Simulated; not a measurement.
Reactions of C2H5NOS (`NC(S)C=O`).

Computed with an electronic-structure code on PBE0-D4/def2-TZVP structures; ΔE is electronic, products minus reactants. CBS: MP2 limit from def2 TZ/QZ plus the TZ coupled-cluster correction, frozen cores. This one scheme is used for every species, atoms too. Functionals use def2-TZVPP. B3LYP here is the variant with VWN-RPA as its local correlation; programs differ in this. No spin–orbit coupling; open shells (•) take unrestricted orbitals. Spin–orbit coupling would lower the free atoms: a little for C, O, S. Each species was taken in one conformer, which may not be the lowest.

```tsv
reaction	CCSD(T)/CBS(def2) (eV)
`NC(S)C=O` + H₂O → `O=CC(O)S` + NH₃	0.01
`NC(S)C=O` + `O=CO` → `O=COC=O` + `NCS`	?
`NC(S)C=O` + CH₄ → `CC(N)C=O` + H₂S	-0.06
`NC(S)C=O` → `N=C(O)CS`	-0.56
`NC(S)C=O` + `BO` → `BOC(N)S` + `C=O`	0.54
`NC(S)C=O` + `N#CO` → `N#COC=O` + `NCS`	0.04
`NC(S)C=O` + H₂ → `O=CCS` + NH₃	-0.90
`NC(S)C=O` → 2 C• + 5 H• + N• + O• + S•	?
`NC(S)C=O` + NH₃ → `NC(N)S` + `C=O`	0.51
`NC(S)C=O` → `N=C(S)CO`	?
```

(1) Fill in the missing values. (An estimate is asked.)

Largest T1 diagnostic: 0.017, for `O=COC=O`.

Results:

(1) Computed: `NC(S)C=O` + `O=CO` → `O=COC=O` + `NCS`: +0.28 eV; `NC(S)C=O` → 2 C• + 5 H• + N• + O• + S•: +39.04 eV; `NC(S)C=O` → `N=C(S)CO`: -0.02 eV.

Wall-clock times of runs on species here (2 to 12 atoms): PBE0-D4/def2-TZVPP single point (20 runs), 0.05 to 4 s each; PBE0-D4/def2-TZVP vibrational analysis (16 runs), 0.15 s to 3 min each. They ran on 2 to 4 threads of various AMD EPYC, Arm Neoverse and Intel Xeon processors (where recorded). Some hosts were shared, and the program was a development build.
